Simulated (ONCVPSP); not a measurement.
## Before and after: ONCV potential for U (Z = 92)

U, optimised norm-conserving Vanderbilt (ONCV), made with ONCVPSP 4.0.1 (PBE, scalar-relativistic). Core [Xe] 4f14 5d10, reference 5f3 6s2 6p6 6d1 7s1 (charge +1). Waves: 6s+7s: rc 2.80 bohr, ncon 4, nbas 7, qcut 3.3 1/bohr, 2 projectors; 6p: rc 2.75 bohr, ncon 5, nbas 9, qcut 4.3 1/bohr, 1 projector; 6d: rc 4.00 bohr, ncon 3, nbas 7, qcut 3.5 1/bohr, 1 projector; 5f: rc 2.00 bohr, ncon 4, nbas 8, qcut 9.2 1/bohr, 1 projector. Local part: polynomial inside 1.50 bohr (lpopt 5, dvloc0 3 Ha). Core correction: none.

All-electron outer shells of the reference configuration (PBE, scalar-relativistic, ld1.x):

```json
{"shell": "5d", "level (eV)": "-105.03", "outermost node (bohr)": "0.43", "outermost maximum (bohr)": "0.80"}
{"shell": "6s", "level (eV)": "-53.94", "outermost node (bohr)": "0.78", "outermost maximum (bohr)": "1.35"}
{"shell": "6p", "level (eV)": "-29.31", "outermost node (bohr)": "0.89", "outermost maximum (bohr)": "1.61"}
{"shell": "5f", "level (eV)": "-9.38", "outermost node (bohr)": "0.44", "outermost maximum (bohr)": "1.05"}
{"shell": "7s", "level (eV)": "-9.29", "outermost node (bohr)": "1.74", "outermost maximum (bohr)": "3.33"}
{"shell": "6d", "level (eV)": "-7.87", "outermost node (bohr)": "1.07", "outermost maximum (bohr)": "2.35"}
```

Change: local potential polynomial inside 1.50 bohr (lpopt 5, dvloc0 6 Ha).

Cutoffs: the cutoffs (Ha) at which the residual kinetic energy of the hardest occupied pseudo-wave falls to 1 and 0.1 mHa per electron; they do not see the model core or the augmentation charge, which bear on the density cutoff. Errors are all-electron minus pseudo energies relative to the spin-unpolarised reference configuration.

Question: Predict the effect on cutoff, ghosts and configuration errors.

Answer: The potential gets neither clearly harder nor softer (31 Ha and 35 Ha → 31 Ha and 35 Ha); the lowest positive-energy flag moves from s at 10.4 eV to s at 42.5 eV; of the 4 tests that both files solve, the error grows in 0 and shrinks in 1 by more than 15 % and 0.3 meV (median size 20.9 → 20.8 meV); neither file shows a bound ghost.

```csv
quantity,base,changed
"cutoff, loose",31 Ha,31 Ha
"cutoff, tight",35 Ha,35 Ha
bound ghosts,none,none
GHOST(+) flags under 300 eV,s at 10.4 eV,s at 42.5 eV
"error for 5f3 6s2 6p6 6d1 7s2, meV [ΔE -6.71 eV]",+2.4,+2.3
"error for 5f3 6s2 6p6 6d1 7s0, meV [ΔE 12.05 eV]",-9.7,-9.8
"error for 5f3 6s2 6p6 6d0 7s0, meV [ΔE 30.19 eV]",+32,+32
"error for 5f3 6s2 6p6 6d0 7s2 7p1, meV [ΔE -5.11 eV]",+166,+108
s: phases at 2.84 bohr within 0.05 rad from the reference energy up to (Ha; the scan ends near 5),0.3,1.2
p: phases at 2.79 bohr within 0.05 rad from the reference energy up to (Ha; the scan ends near 5),-0.3,-0.2
d: phases at 4.07 bohr within 0.05 rad from the reference energy up to (Ha; the scan ends near 5),0.2,0.2
f: phases at 2.03 bohr within 0.05 rad from the reference energy up to (Ha; the scan ends near 5),1.0,0.9
```

The phases are scanned on a grid, which can step over a narrow ghost, so a range of agreement may be shorter than given.

Of two timed runs behind this, the shorter took 4 s of wall time and the longer 4.1 s, on one thread (processor not recorded).
